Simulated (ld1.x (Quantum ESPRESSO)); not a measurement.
## Np: TM pseudisation with PBE, scalar-relativistic reference atom.

The input file (ld1.x (Quantum ESPRESSO) 7.5):

```
&input
   title='Np', zed=93., rel=1, dft='PBE', iswitch=3,
   config='[Rn] 5f4 6d1 7s2 7p0',
   nld=4, rlderiv=2.75, eminld=-6.0, emaxld=5.0, deld=0.02
 /
 &inputp
   pseudotype=2, tm=.true., lloc=-1, rcloc=2.35,
   nlcc=.false.,
   file_pseudopw='Np.UPF', file_wfcaegen='ae.wfc', file_wfcncgen='nc.wfc', file_beta='beta', file_chi='chi'
 /
4
6S  1  0   2.00   0.00  2.00  2.00  0.0
6P  2  1   6.00   0.00  2.50  2.50  0.0
6D  3  2   1.00   0.00  2.55  2.55  0.0
5F  4  3   4.00   0.00  1.30  1.30  0.0
 &test
   configts(1)='5f4 6s2 6p6 6d1 7s2 7p0'
 /
```

Command:

```bash
ld1.x < Np.in > Np.out
```

The program printed (shortened: banner, matrices, multipoles, cross overlaps and the repeated all-electron block are left out):

```
Program LD1 v.7.5
     --------------------------- All-electron run ----------------------------

     Np
     scalar relativistic calculation

     atomic number is 93.00
     dft =PBE   lsd =0 sic =0 latt =0  beta=0.20 tr2=1.0E-14
     Exchange-correlation= PBE
                           (   1   4   3   4   0   0   0)
     mesh =1293 r(mesh) = 101.23054 a.u. xmin = -7.00 dx = 0.01250
     1 Ry =  13.60569312 eV, c = 137.03599908

     n l     nl                  e(Ry)          e(Ha)          e(eV)
     1 0     1S 1( 2.00)     -8763.2588     -4381.6294   -119230.2104
     2 0     2S 1( 2.00)     -1645.3443      -822.6721    -22386.0492
     2 1     2P 1( 6.00)     -1360.5924      -680.2962    -18511.8033
     3 0     3S 1( 2.00)      -416.9706      -208.4853     -5673.1740
     3 1     3P 1( 6.00)      -338.1886      -169.0943     -4601.2907
     4 0     4S 1( 2.00)      -107.0255       -53.5127     -1456.1559
     4 1     4P 1( 6.00)       -81.3194       -40.6597     -1106.4069
     3 2     3D 1(10.00)      -271.2722      -135.6361     -3690.8458
     5 0     5S 1( 2.00)       -23.9605       -11.9803      -325.9997
     5 1     5P 1( 6.00)       -15.9759        -7.9879      -217.3626
     4 2     4D 1(10.00)       -55.9317       -27.9659      -760.9898
     6 0     6S 1( 2.00)        -3.6717        -1.8358       -49.9559
     5 2     5D 1(10.00)        -7.6921        -3.8461      -104.6570
     4 3     4F 1(14.00)       -29.1656       -14.5828      -396.8181
     6 1     6P 1( 6.00)        -1.7634        -0.8817       -23.9921
     5 3     5F 1( 4.00)        -0.3140        -0.1570        -4.2716
     6 2     6D 1( 1.00)        -0.1663        -0.0832        -2.2628
     7 0     7S 1( 2.00)        -0.3163        -0.1582        -4.3040
     7 1     7P 1( 0.00)        -0.0836        -0.0418        -1.1370

     final scf error:  3.7E-15 reached in  29 iterations

     Etot =  -57534.656645 Ry,  -28767.328322 Ha, -782798.882248 eV

     Ekin =   68082.823041 Ry,   34041.411520 Ha,  926313.997242 eV
     Encl = -146020.578574 Ry,  -73010.289287 Ha,-1986711.181725 eV
     Eh   =   21365.428002 Ry,   10682.714001 Ha,  290691.456838 eV
     Exc  =    -962.329114 Ry,    -481.164557 Ha,  -13093.154604 eV

     normalization and overlap integrals

     s(1S/1S) =  1.000000  <r> =   0.0134  <r2> =    0.0003  r(max) =   0.0080
     s(2S/2S) =  1.000000  <r> =   0.0563  <r2> =    0.0038  r(max) =   0.0476
     s(2P/2P) =  1.000000  <r> =   0.0527  <r2> =    0.0034  r(max) =   0.0410
     s(3S/3S) =  1.000000  <r> =   0.1454  <r2> =    0.0242  r(max) =   0.1343
     s(3P/3P) =  1.000000  <r> =   0.1500  <r2> =    0.0261  r(max) =   0.1377
     s(4S/4S) =  1.000000  <r> =   0.3145  <r2> =    0.1116  r(max) =   0.2989
     s(4P/4P) =  1.000000  <r> =   0.3394  <r2> =    0.1307  r(max) =   0.3222
     s(3D/3D) =  1.000000  <r> =   0.1365  <r2> =    0.0218  r(max) =   0.1127
     s(5S/5S) =  1.000000  <r> =   0.6526  <r2> =    0.4757  r(max) =   0.6172
     s(5P/5P) =  1.000000  <r> =   0.7355  <r2> =    0.6068  r(max) =   0.6907
     s(4D/4D) =  1.000000  <r> =   0.3520  <r2> =    0.1425  r(max) =   0.3222
     s(6S/6S) =  1.000000  <r> =   1.4359  <r2> =    2.3029  r(max) =   1.3230
     s(5D/5D) =  1.000000  <r> =   0.8615  <r2> =    0.8425  r(max) =   0.7826
     s(4F/4F) =  1.000000  <r> =   0.3473  <r2> =    0.1411  r(max) =   0.2808
     s(6P/6P) =  1.000000  <r> =   1.7809  <r2> =    3.5731  r(max) =   1.5760
     s(5F/5F) =  1.000000  <r> =   1.4110  <r2> =    2.5062  r(max) =   1.0176
     s(6D/6D) =  1.000000  <r> =   3.2514  <r2> =   12.7934  r(max) =   2.3511
     s(7S/7S) =  1.000000  <r> =   3.9993  <r2> =   18.1107  r(max) =   3.4209
     s(7P/7P) =  1.000000  <r> =   6.0804  <r2> =   42.5992  r(max) =   4.9155

     ------------------------ End of All-electron run ------------------------

     --------------------- Generating NC pseudopotential ---------------------

      Generating local potential from pseudized AE potential:
      Matching radius rcloc =   2.3500

      Local pseudo, rcloc= 2.322 Estimated cut-off energy=     4.69 Ry

      Wfc   6S  rcut= 1.999  Using Troullier-Martins method

      Wfc   6P  rcut= 2.503  Using Troullier-Martins method

      Wfc   6D  rcut= 2.566  Using Troullier-Martins method

      Wfc   5F  rcut= 1.307  Using Troullier-Martins method

     ------------------- End of pseudopotential generation -------------------

     Computing logarithmic derivative in   2.74882
     Computing logarithmic derivative in   2.74882
     Computing the partial wave expansion
     R is outside the sphere for l=    0 j= 0.00
     R is outside the sphere for l=    1 j= 0.00
     R is outside the sphere for l=    2 j= 0.00
     R is outside the sphere for l=    3 j= 0.00

     ---------------------- Testing the pseudopotential ----------------------

     Np
     scalar relativistic calculation

     atomic number is 93.00   valence charge is 15.00
     dft =PBE   lsd =0 sic =0 latt =0  beta=0.20 tr2=1.0E-14
     mesh =1293 r(mesh) = 101.23054 xmin = -7.00 dx = 0.01250

     n l     nl             e AE (Ry)        e PS (Ry)    De AE-PS (Ry)
     4 3     5F   1( 4.00)       -0.31396       -0.31390       -0.00006
     1 0     6S   1( 2.00)       -3.67169       -3.67169        0.00000
     2 1     6P   1( 6.00)       -1.76339       -1.76339        0.00000
     3 2     6D   1( 1.00)       -0.16632       -0.16631       -0.00000
     2 0     7S   1( 2.00)       -0.31634       -0.30552       -0.01082  !
     3 1     7P   1( 0.00)       -0.08357       -0.08503        0.00146

     eps = 2.8E-15  iter = 21

     Etot =  -57534.656645 Ry,  -28767.328322 Ha, -782798.882248 eV
     Etotps =  -120.943706 Ry,     -60.471853 Ha,   -1645.522954 eV

     Ekin =      63.767640 Ry,      31.883820 Ha,     867.602937 eV
     Encl =    -257.446802 Ry,    -128.723401 Ha,   -3502.742189 eV
     Ehrt =     105.107260 Ry,      52.553630 Ha,    1430.057129 eV
     Ecxc =     -13.720864 Ry,      -6.860432 Ha,    -186.681864 eV
     Epseu=     -18.650940 Ry,      -9.325470 Ha,    -253.758966 eV

     ---------------------- End of pseudopotential test ----------------------
```

Generation and configuration tests took about 2.6 s on one core of a shared server CPU.

Transferability test of the new file with ld1.x, input:

```
&input
   title='Np', zed=93., rel=1, dft='PBE', iswitch=2,
   config='[Rn] 5f4 6d1 7s2 7p0'
 /
 &test
   file_pseudo='Np.UPF', nconf=8,
   configts(1)='5f4 6s2 6p6 6d1 7s2 7p0',
   configts(2)='5f4 6s2 6p6 6d1 7s1 7p0',
   configts(3)='5f4 6s2 6p6 6d1 7s0 7p0',
   configts(4)='5f4 6s2 6p6 6d0 7s0 7p0',
   configts(5)='5f4 6s2 6p6 6d0 7s2 7p1',
   configts(6)='5f4 6s2 6p6 6d1.5 7s1.5 7p0',
   configts(7)='5f4 6s1 6p6 6d1 7s2 7p0',
   configts(8)='5f3 6s2 6p6 6d0 7s0 7p0'
 /
```

```bash
ld1.x < Np.test.in > Np.test.out
```

Pseudopotential blocks of its output, shortened (energy terms left out):

```
     ---------------------- Testing the pseudopotential ----------------------

     n l     nl             e AE (Ry)        e PS (Ry)    De AE-PS (Ry)
     4 3     5F   1( 4.00)       -0.31396       -0.31390       -0.00006
     1 0     6S   1( 2.00)       -3.67169       -3.67169        0.00000
     2 1     6P   1( 6.00)       -1.76339       -1.76339        0.00000
     3 2     6D   1( 1.00)       -0.16632       -0.16631       -0.00000
     2 0     7S   1( 2.00)       -0.31634       -0.30552       -0.01082  !
     3 1     7P   1( 0.00)       -0.08357       -0.08503        0.00146

     eps = 2.8E-15  iter = 21

     Etot =  -57534.656645 Ry,  -28767.328322 Ha, -782798.882248 eV
     Etotps =  -120.943706 Ry,     -60.471853 Ha,   -1645.522953 eV

     ---------------------- End of pseudopotential test ----------------------

          ---------------------- Testing the pseudopotential ----------------------

     n l     nl             e AE (Ry)        e PS (Ry)    De AE-PS (Ry)
     4 3     5F   1( 4.00)       -0.76562       -0.75881       -0.00681  !
     1 0     6S   1( 2.00)       -4.12581       -4.11862       -0.00718  !
     2 1     6P   1( 6.00)       -2.21714       -2.20996       -0.00718  !
     3 2     6D   1( 1.00)       -0.58028       -0.57520       -0.00508  !
     2 0     7S   1( 1.00)       -0.69420       -0.67681       -0.01739  !
     3 1     7P   1( 0.00)       -0.39521       -0.39567        0.00046

     eps = 4.3E-15  iter = 21

     Etot =  -57534.155638 Ry,  -28767.077819 Ha, -782792.065701 eV
     Etotps =  -120.456368 Ry,     -60.228184 Ha,   -1638.892384 eV
     dEtot_ae =       0.501007 Ry
     dEtot_ps =       0.487338 Ry,   Delta E=       0.013669 Ry

     ---------------------- End of pseudopotential test ----------------------

          ---------------------- Testing the pseudopotential ----------------------

     n l     nl             e AE (Ry)        e PS (Ry)    De AE-PS (Ry)
     4 3     5F   1( 4.00)       -1.28664       -1.27145       -0.01519  !
     1 0     6S   1( 2.00)       -4.65089       -4.63490       -0.01600  !
     2 1     6P   1( 6.00)       -2.73816       -2.72242       -0.01574  !
     3 2     6D   1( 1.00)       -1.05191       -1.04045       -0.01146  !
     2 0     7S   1( 0.00)       -1.11490       -1.08927       -0.02563  !
     3 1     7P   1( 0.00)       -0.75201       -0.75069       -0.00132

     eps = 6.2E-16  iter = 14

     Etot =  -57533.254965 Ry,  -28766.627482 Ha, -782779.811416 eV
     Etotps =  -119.576616 Ry,     -59.788308 Ha,   -1626.922736 eV
     dEtot_ae =       1.401680 Ry
     dEtot_ps =       1.367091 Ry,   Delta E=       0.034590 Ry

     ---------------------- End of pseudopotential test ----------------------

          ---------------------- Testing the pseudopotential ----------------------

     n l     nl             e AE (Ry)        e PS (Ry)    De AE-PS (Ry)
     4 3     5F   1( 4.00)       -1.98956       -1.96899       -0.02057  !
     1 0     6S   1( 2.00)       -5.36253       -5.34224       -0.02029  !
     2 1     6P   1( 6.00)       -3.42899       -3.41121       -0.01778  !
     3 2     6D   1( 0.00)       -1.65616       -1.64405       -0.01211  !
     2 0     7S   1( 0.00)       -1.63326       -1.59988       -0.03338  !
     3 1     7P   1( 0.00)       -1.18579       -1.18762        0.00183

     eps = 4.1E-15  iter = 12

     Etot =  -57531.906397 Ry,  -28765.953199 Ha, -782761.463221 eV
     Etotps =  -118.239495 Ry,     -59.119748 Ha,   -1608.730288 eV
     dEtot_ae =       2.750248 Ry
     dEtot_ps =       2.704211 Ry,   Delta E=       0.046037 Ry

     ---------------------- End of pseudopotential test ----------------------

          ---------------------- Testing the pseudopotential ----------------------

     n l     nl             e AE (Ry)        e PS (Ry)    De AE-PS (Ry)
     4 3     5F   1( 4.00)       -0.49605       -0.49040       -0.00564  !
     1 0     6S   1( 2.00)       -3.86080       -3.85591       -0.00490
     2 1     6P   1( 6.00)       -1.94293       -1.93977       -0.00316
     3 2     6D   1( 0.00)       -0.29161       -0.28998       -0.00163
     2 0     7S   1( 2.00)       -0.41064       -0.39562       -0.01502  !
     3 1     7P   1( 1.00)       -0.14380       -0.14420        0.00040

     eps = 2.0E-15  iter = 19

     Etot =  -57534.542067 Ry,  -28767.271033 Ha, -782797.323331 eV
     Etotps =  -120.830914 Ry,     -60.415457 Ha,   -1643.988338 eV
     dEtot_ae =       0.114578 Ry
     dEtot_ps =       0.112792 Ry,   Delta E=       0.001786 Ry

     ---------------------- End of pseudopotential test ----------------------

          ---------------------- Testing the pseudopotential ----------------------

     n l     nl             e AE (Ry)        e PS (Ry)    De AE-PS (Ry)
     4 3     5F   1( 4.00)       -0.28285       -0.28122       -0.00163
     1 0     6S   1( 2.00)       -3.63849       -3.63658       -0.00190
     2 1     6P   1( 6.00)       -1.73328       -1.73084       -0.00244
     3 2     6D   1( 1.50)       -0.14889       -0.14714       -0.00175
     2 0     7S   1( 1.50)       -0.30408       -0.29268       -0.01140  !
     3 1     7P   1( 0.00)       -0.07910       -0.07982        0.00072

     eps = 1.1E-15  iter = 14

     Etot =  -57534.580397 Ry,  -28767.290199 Ha, -782797.844842 eV
     Etotps =  -120.872478 Ry,     -60.436239 Ha,   -1644.553840 eV
     dEtot_ae =       0.076248 Ry
     dEtot_ps =       0.071229 Ry,   Delta E=       0.005019 Ry

     ---------------------- End of pseudopotential test ----------------------

          ---------------------- Testing the pseudopotential ----------------------

     n l     nl             e AE (Ry)        e PS (Ry)    De AE-PS (Ry)
     4 3     5F   1( 4.00)       -1.09351       -1.09814        0.00463
     1 0     6S   1( 1.00)       -4.44464       -4.44834        0.00369
     2 1     6P   1( 6.00)       -2.48187       -2.48440        0.00253
     3 2     6D   1( 1.00)       -0.72960       -0.72746       -0.00214
     2 0     7S   1( 2.00)       -0.78547       -0.76752       -0.01795  !
     3 1     7P   1( 0.00)       -0.44452       -0.45032        0.00580  !

     eps = 6.3E-15  iter = 26

     Etot =  -57530.614208 Ry,  -28765.307104 Ha, -782743.882085 eV
     Etotps =  -116.895724 Ry,     -58.447862 Ha,   -1590.447344 eV
     dEtot_ae =       4.042437 Ry
     dEtot_ps =       4.047983 Ry,   Delta E=      -0.005545 Ry

     ---------------------- End of pseudopotential test ----------------------

          ---------------------- Testing the pseudopotential ----------------------

     n l     nl             e AE (Ry)        e PS (Ry)    De AE-PS (Ry)
     4 3     5F   1( 3.00)       -3.04900       -3.02094       -0.02806  !
     1 0     6S   1( 2.00)       -6.39220       -6.37135       -0.02084  !
     2 1     6P   1( 6.00)       -4.37560       -4.35748       -0.01812  !
     3 2     6D   1( 0.00)       -2.43662       -2.41812       -0.01850  !
     2 0     7S   1( 0.00)       -2.27446       -2.22842       -0.04604  !
     3 1     7P   1( 0.00)       -1.73374       -1.74772        0.01398  !

     eps = 6.1E-15  iter =  9

     Etot =  -57529.392535 Ry,  -28764.696267 Ha, -782727.260379 eV
     Etotps =  -115.752847 Ry,     -57.876423 Ha,   -1574.897711 eV
     dEtot_ae =       5.264110 Ry
     dEtot_ps =       5.190860 Ry,   Delta E=       0.073251 Ry

     ---------------------- End of pseudopotential test ----------------------
```
